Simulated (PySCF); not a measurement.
Several molecules and their computed UV-vis stick spectra, shuffled. Level of theory: TDDFT CAM-B3LYP/def2-SVPD, vertical, gas phase, core orbitals frozen in the response in PySCF 2.14.0, density-fitted response routines. Geometries: PBE0-D3(BJ)/def2-SVP; one conformer of each isolated species. Triplets are in the Tamm–Dancoff approximation. Atoms past krypton carry core potentials; spin–orbit coupling is left out.

A. `NC1=CC=CC=C1Br`
B. `CC[O][In]([CH2]C)[CH2]C`
C. `[NH3]->[Ti](<-[NH3])([F])([F])([F])[F]`
D. `[SiH3]c1ccccc1`
E. `[F][Ge]([F])([F])([F])(<-[PH3])<-[PH3]`

Lowest singlet levels (six at most, fewer where fewer were computed) with oscillator strengths:

1. 4.67 eV (f 0.001); 5.16 eV (f 0.004); 5.35 eV (f 0.032); 5.69 eV (f 0.122); 5.82 eV (f 0.046); 6.06 eV (f 0.161); T1 4.46 eV
2. 4.79 eV (f 0.066); 5.21 eV (f 0.000); 5.58 eV (f 0.078); 5.81 eV (f 0.011); 6.15 eV (f 0.001); 6.43 eV (f 0.443); T1 3.83 eV
3. 7.58 eV (f 0.682); 7.88 eV (f 0.001); 7.93 eV (f 0.000); 8.00 eV (f 0.000); 8.04 eV (f 0.055); 8.09 eV (f 0.058); T1 6.84 eV
4. 5.36 eV (f 0.003); 5.99 eV (f 0.061); 6.88 eV (f 0.440); 6.91 eV (f 0.787); 6.93 eV (f 0.006); 7.08 eV (f 0.002); T1 4.01 eV
5. 6.01 eV (f 0.019); 6.16 eV (f 0.000); 6.37 eV (f 0.006); 6.37 eV (f 0.001); 6.53 eV (f 0.000); 6.75 eV (f 0.000); T1 5.88 eV

Problem. Which spectrum belongs to which structure?

Solution. 1 = B, 2 = A, 3 = E, 4 = D, 5 = C.
- A: S1 at 4.79 eV, HOMO→LUMO (87%), HOMO-1→LUMO+2 (11%); Löwdin shares by element: HOMO carbon 43% or more, nitrogen 24% (atoms not listed hold the other 33%); LUMO carbon 70% or more (atoms not listed hold the other 30%); HOMO -7.33 and LUMO 0.57 eV.
- B: S1 at 4.67 eV, HOMO→LUMO (96%); Löwdin shares by element: HOMO carbon 32% or more, oxygen 26%, indium 12% (atoms not listed hold the other 30%); LUMO indium 54%, carbon 13% or more, oxygen 9% (atoms not listed hold the other 24%); HOMO -8.06 and LUMO -0.12 eV.
- C: S1 at 6.01 eV, HOMO→LUMO (99%); for S1 the Löwdin share of titanium is at most 12% in HOMO and 80% in LUMO (ligand-to-metal charge transfer by this measure); HOMO -10.96 and LUMO -0.84 eV.
- D: S1 at 5.36 eV, HOMO-1→LUMO (54%), HOMO→LUMO+1 (43%); Löwdin shares by element: HOMO carbon 71% or more (atoms not listed hold the other 29%); LUMO carbon 64% or more (atoms not listed hold the other 36%); HOMO -8.60 and LUMO 0.32 eV; point group Cs.
- E: S1 at 7.58 eV, HOMO→LUMO (88%); Löwdin shares by element: HOMO phosphorus 38%, fluorine 24% or more (atoms not listed hold the other 38%); LUMO phosphorus 24%, germanium 21%, hydrogen 6% or more (atoms not listed hold the other 49%); HOMO -10.29 and LUMO 0.33 eV.
A and B have S1 within 0.12 eV of each other; their strongest listed levels stand at 6.43 eV (f 0.443) and 6.06 eV (f 0.161).

Cost: 5 timed runs behind this (TDDFT CAM-B3LYP/def2-SVPD; inputs of 13 to 23 atoms) took 56 s to 5 min of wall time each (median 2.4 min), on one thread of various AMD EPYC, Arm Neoverse and Intel Xeon processors (where recorded). Some hosts were shared with other jobs.
